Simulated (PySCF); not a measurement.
Two-component Hartree-Fock for Ac⁵⁹⁺ (actinium, charge +59)

Start: [Ar] 3d10 4s2. Calculated with PySCF 2.14 in an uncontracted even-tempered set (18 s from 4.4 bohr⁻², ratio 2.6; 15 p from 5.7 bohr⁻², ratio 2.6; 10 d from 5.7 bohr⁻², ratio 2.6; 6 f from 5.9 bohr⁻², ratio 2.8): generalised Hartree-Fock with the X2C-1e Hamiltonian and a Gaussian nucleus; spin-orbit coupling (SO) screened by Boettger's factors.

```tsv
spinor shell	electrons	ε, screened SO (eV)	weight of nominal j (screened SO)	rms radius, screened SO (bohr)
1s1/2	2	-110921.0	1.000	0.0161
2s1/2	2	-23479.8	1.000	0.0648
2p1/2	2	-22735.4	1.000	0.0545
2p3/2	4	-19467.3	1.000	0.0636
3s1/2	2	-8363.4	1.000	0.163
3p1/2	2	-8034.0	1.000	0.155
3d3/2	4	-6746.3	1.000	0.148
3d5/2	6	-6581.7	1.000	0.152
4s1/2	2	-4090.7	1.000	0.323
```

(1) Where does 3p3/2 lie, and what is the 3p spin-orbit splitting (screened SO)?

| quantity | screened SO |
| --- | --- |
| E (hartree) | -22851.37884 |
| M_J | 0 |
| ⟨J²⟩ | 0.000 |
| ⟨L²⟩ | 0.144 |
| ⟨S²⟩ | 0.144 |

Breit and QED terms are absent; they matter most for the inner s and p1/2 levels.

Densities and radii are taken from the X2C orbitals without a picture-change correction, which distorts them close to the nucleus.

Results:

(1) At -7244.2 eV, 789.80 eV above 3p1/2.

Cost: the PySCF run behind this took 18 s (wall time) on one thread of Intel Xeon Platinum 8259CL. The host was shared with other jobs, which can slow a run. Work shared with other runs, such as the integrals, isn't counted.
